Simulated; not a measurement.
Reaction (substitution at a C–O bond): `BO[CH2][AlH2]` + `OCS` → `[AlH2][CH2]OCS` + `BO`

Calculated with an electronic-structure code (gas phase, PBE0-D4/def2-TZVP geometries, no zero-point term in ΔE). CBS: MP2 limit from def2 TZ/QZ plus the TZ coupled-cluster correction, frozen cores. This one scheme is used for every species. Each species was taken in one conformer, which may not be the lowest.

```json
{"species": "`BO[CH2][AlH2]`", "CCSD/def2-TZVPP energy (Eh)": "-383.52343"}
{"species": "`OCS`", "CCSD/def2-TZVPP energy (Eh)": "-513.26299"}
{"species": "`[AlH2][CH2]OCS`", "CCSD/def2-TZVPP energy (Eh)": "-795.05583"}
{"species": "`BO`", "CCSD/def2-TZVPP energy (Eh)": "-101.74018"}
```

(1) Work out ΔE.

Largest T1 diagnostic among the species: 0.014.

## Answers

(1) ΔE = (-795.05583) + (-101.74018) − (-383.52343) − (-513.26299) = -0.00959 Eh = -25.2 kJ/mol. CCSD(T)/CBS gives -25.7 kJ/mol.

The D4 term adds −3.7 kJ/mol with B3LYP and −2.2 kJ/mol with PBE0; it sums over pairs of atoms, weighted by their polarisabilities, and B3LYP, whose exchange is more repulsive, gets the larger term. In def2-TZVPP, CCSD(T) changes the Hartree–Fock value by −6.2 kJ/mol (the triples alone add −1.7 kJ/mol) and MP2 changes it by −9.0 kJ/mol.

B3LYP here is the variant with VWN-RPA as its local correlation; programs differ in this.

Wall-clock times of runs on species here (5 to 12 atoms): PBE0-D4/def2-TZVPP single point (4 runs), 0.65 to 4 s each; CCSD(T)/def2-TZVPP single point (4 runs), 2.5 s to 3.5 min each. They ran on 2 to 4 threads of various Arm Neoverse and Intel Xeon processors (where recorded). Some hosts were shared with other jobs. The program was a development build.
